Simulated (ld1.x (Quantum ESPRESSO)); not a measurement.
## Building the TM potential for Po (PBE, scalar-relativistic).

ld1.x (Quantum ESPRESSO) 7.5 input, shortened:

```
&input
   title='Po', zed=84., rel=1, dft='PBE', iswitch=3,
   config='[Xe] 4f14 5d10 6s2 6p3'
 /
 &inputp
   pseudotype=2, tm=.true., lloc=0,
   nlcc=.true., new_core_ps=.true.
 /
3
5P  2  1   6.00   0.00  1.25  1.25  0.0
5D  3  2  10.00   0.00  1.95  1.95  0.0
5S  1  0   2.00   0.00  0.35  0.35  0.0
 &test
   configts(1)='5s2 5p6 5d10 6s2 6p3'
 /
```

Occupied shells without a wave of their own: 6p, 6s. They enter only through the test configuration that unscreens the potential, and ld1.x also counts them in the model core charge.

All-electron outer shells of the reference configuration (PBE, scalar-relativistic, ld1.x):

```tsv
shell	level (eV)	outermost node (bohr)	outermost maximum (bohr)
4f	-181.73	–	0.34
5s	-180.49	0.43	0.76
5p	-114.76	0.47	0.83
5d	-41.77	0.50	0.99
6s	-24.98	0.96	1.77
6p	-12.97	1.10	2.24
5f	-0.97	0.56	11.24
```

(1) Is a potential produced?

## Answers

(1) No. ld1.x (Quantum ESPRESSO) 7.5 stopped with "run_pseudo: Errors in PS-KS equation": the pseudo-atom solver did not find the valence states with the expected number of nodes, which is the usual sign of a ghost state. The 5s radius of 0.35 bohr lies inside the outermost node of the all-electron wave at 0.43 bohr. Before that it printed "Warning: n=1, l=0 expected 0 nodes, found 1".

Timing: the run behind this lasted 0.49 s of wall time on one thread (processor not recorded).
